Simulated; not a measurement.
Values are calculated unless marked as measured or tabulated.
Spin polarisation of the 6d4 shell in Bh3+. Start: [Rn] 5f14 6d(up 2, down 2); electrons of 6d are moved from spin down to spin up, other shells keep equal spins. Code: a radial shooting solver on a logarithmic mesh with Libxc functionals. Model: scalar-relativistic Kohn-Sham, BLYP, spin-polarised, spherical densities, finite nucleus; Fermi nuclear charge, rms radius of each element as measured or else 0.836 A^(1/3) + 0.57 fm.

| moment (Bohr magnetons) | E - E(0) (eV) | e(6d up) (eV) | e(6d down) (eV) | 5f down minus up (eV) |
|---|---|---|---|---|
| 0 | 0.000 | -30.790 | -30.790 | 0.000 |
| 1 | -0.158 | -31.088 | -30.457 | 0.122 |
| 2 | -0.626 | -31.339 | -30.104 | 0.243 |
| 3 | -1.384 | -31.543 | -29.753 | 0.364 |
| 4 | -2.405 | -31.708 | -29.412 | 0.483 |

At moment 4 the spin-polarisation energy is -2.405 eV and the 6d exchange splitting 2.296 eV, that is 0.574 eV per Bohr magneton; E = -I m^2/4 would give I = 0.601 eV.

Timing: 5 timed runs behind this took 0.35 to 0.37 s of wall time each (median 0.36 s), on one thread (processor not recorded).
